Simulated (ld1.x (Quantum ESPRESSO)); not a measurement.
What one change does to a pseudopotential (astatine (At), TM)

* Element: astatine (At)
* Generator: ld1.x (Quantum ESPRESSO) 7.5
* Type: norm-conserving Troullier–Martins (Kleinman–Bylander form)
* Functional: PBEsol
* Relativity: fully relativistic
* Frozen core: [Xe] 4f14
* Valence charge: 17
* Reference configuration: 5d10 6s1.5 6p5.5
* Partial waves: 6p (bound): rc 2.25 bohr; 5d (bound): rc 1.30 bohr; 6s (bound): rc 1.30 bohr
* Local potential: the s channel
* Core correction: a·sin(br)/r model core inside 0.90 bohr

Open shells are filled in proportion to 2j + 1 (rel_dist='average').

All-electron outer shells of the reference configuration (PBEsol, scalar-relativistic, ld1.x):

```
shell  level (eV)  outermost node (bohr)  outermost maximum (bohr)
   5s     -187.37                   0.43                      0.74
   5p     -117.62                   0.46                      0.81
   5d      -40.38                   0.49                      0.97
   6s      -19.91                   0.93                      1.70
   6p       -7.01                   1.07                      2.16
```

Change: wave 6p (bound): rc 2.25 bohr becomes 6p (bound): rc 2.54 bohr.

Cutoffs: the cutoffs (Ry, on a coarse ladder) from which the occupation-weighted sum of valence levels, in a spherical-Bessel basis at the reference potential, stays within 10 and 1 mRy of its value at 400 Ry; they do not see the model core or the augmentation charge, which bear on the density cutoff. Errors are all-electron minus pseudo energies relative to the spin-unpolarised reference configuration.

Question: How do hardness, ghosts and transferability respond?

Answer: The potential gets neither clearly harder nor softer (140 Ry and 230 Ry → 140 Ry and 230 Ry); both files keep a bound ghost (p); of the 7 tests that both files solve, the error grows in 3 and shrinks in 2 by more than 15 % and 0.3 meV (median size 12.0 → 10.8 meV).

| quantity | base | changed |
| --- | --- | --- |
| cutoff, loose | 140 Ry | 140 Ry |
| cutoff, tight | 230 Ry | 230 Ry |
| bound ghosts | p1/2 | p1/2 |
| error for 5d10 6s2 6p5, meV [ΔE -6.23 eV] | -4.5 | -3.5 |
| error for 5d10 6s2 6p4, meV [ΔE 4.50 eV] | -12 | -11 |
| error for 5d10 6s2 6p3, meV [ΔE 23.49 eV] | -19 | -19 |
| error for 5d10 6s1 6p6, meV [ΔE 6.31 eV] | -6.2 | -5.1 |
| error for 5d10 6s2 6p1, meV [ΔE 88.95 eV] | -22 | -40 |
| error for 5d10 6s1 6p5, meV [ΔE 17.72 eV] | +2.4 | +3.3 |
| error for 5d10 6s2 6p2, meV [ΔE 51.45 eV] | -23 | -28 |

 A true bound ghost makes a file unfit for plane-wave use even where its test errors are small: the radial tests pick states by their node count and pass the ghost by.

Cost: of two timed runs behind this, the shorter needed 3.1 s of wall time and the longer 4.8 s, on one thread (processor not recorded).
